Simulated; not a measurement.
`O/C([SiH3])=C/S`, relaxed with RKS PBE-D4/def2-SVP in the Gaussian-basis code of the program from a rough embedded geometry. The force threshold is 0.03 eV/Å; the program also tests the step.

Charge 0, multiplicity 1.

Start:

```xyz
11

O    -1.830   -0.016    0.532
C    -0.533   -0.029    0.169
Si    0.162    1.678    0.008
C     0.134   -1.150   -0.112
S     1.797   -1.350   -0.532
H    -2.192   -0.986    0.622
H     1.304    1.919    0.902
H     0.620    1.945   -1.450
H    -0.904    2.755    0.309
H    -0.404   -2.101    0.102
H     1.847   -2.664   -0.549
```

(1) How much energy does the relaxation release, and in how many steps? (An estimate is asked.)

(2) Which bonds change most? (Best estimate.)

(3) Give the relaxed structure. (Best estimate.)

Answers

(1) Computed: 41.95 kJ/mol, in 14 steps, 1 of them rejected.

(2) The calculation gave: C2–Si3 from 1.850 to 1.914 Å; O1–H6 from 1.039 to 0.980 Å; S5–H11 from 1.315 to 1.369 Å; Si3–H8 from 1.552 to 1.502 Å.

(3) The calculation gave: 
```xyz
11

O    -1.926    0.007    0.585
C    -0.650   -0.103    0.124
Si    0.274    1.565   -0.039
C    -0.060   -1.289   -0.188
S     1.539   -1.311   -0.954
H    -2.320   -0.889    0.634
H     1.530    1.553    0.785
H     0.601    1.881   -1.470
H    -0.656    2.621    0.493
H    -0.601   -2.249   -0.073
H     2.270   -1.785    0.102
```
